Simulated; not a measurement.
The mendelevium anion Md-, 102 electrons, occupied as [Rn] 5f14 7s2. All-electron calculation, scalar-relativistic Kohn-Sham, PBE, spin-polarised, spherical densities, point nucleus; hard spherical wall at 5 bohr. Program: a radial shooting solver on a logarithmic mesh with Libxc functionals.

Normalised radial functions P(r) = r R(r), r in bohr:

r	6s	7s	6d
0.000772	0.0806	0.0285	0.0000
0.00103	0.0944	0.0334	0.0000
0.001384	0.1097	0.0388	0.0000
0.001861	0.1251	0.0443	0.0000
0.002482	0.1385	0.0490	0.0001
0.003337	0.1479	0.0524	0.0002
0.004451	0.1490	0.0528	0.0004
0.005985	0.1363	0.0483	0.0009
0.007982	0.1044	0.0370	0.0020
0.01073	0.0466	0.0165	0.0041
0.01443	-0.0363	-0.0129	0.0083
0.01924	-0.1287	-0.0456	0.0159
0.02587	-0.2041	-0.0723	0.0296
0.03451	-0.2100	-0.0743	0.0503
0.0464	-0.1014	-0.0358	0.0784
0.06188	0.1031	0.0367	0.1038
0.0832	0.2873	0.1017	0.1078
0.1119	0.2390	0.0842	0.0627
0.1492	-0.0903	-0.0328	-0.0335
0.2006	-0.4072	-0.1441	-0.1338
0.2675	-0.2438	-0.0833	-0.1368
0.3597	0.3453	0.1260	0.0054
0.4797	0.5902	0.2022	0.1854
0.645	0.0177	-0.0188	0.2215
0.8671	-0.8136	-0.2953	0.0325
1.157	-1.0842	-0.2787	-0.2529
1.555	-0.7734	0.0605	-0.4985
2.074	-0.3521	0.4697	-0.6298
2.788	-0.0995	0.7161	-0.6505
3.719	-0.0176	0.5957	-0.4894
5	0.0000	0.0000	0.0000

6s: eigenvalue -45.994 eV, 5 radial nodes at r = 0.0128, 0.0541, 0.140, 0.305, 0.649 bohr, <r> = 1.24 bohr, 90 % of the charge inside 1.77 bohr. 7s: eigenvalue 9.237 eV, 6 radial nodes at r = 0.0128, 0.0540, 0.139, 0.303, 0.634, 1.49 bohr, <r> = 2.96 bohr, 90 % of the charge inside 3.94 bohr. 6d (empty): eigenvalue 13.464 eV, 3 radial nodes at r = 0.136, 0.357, 0.898 bohr, <r> = 2.66 bohr, 90 % of the charge inside 3.78 bohr.

Time and hardware: the run behind this needed 0.42 s (wall time) on one thread (processor not recorded).
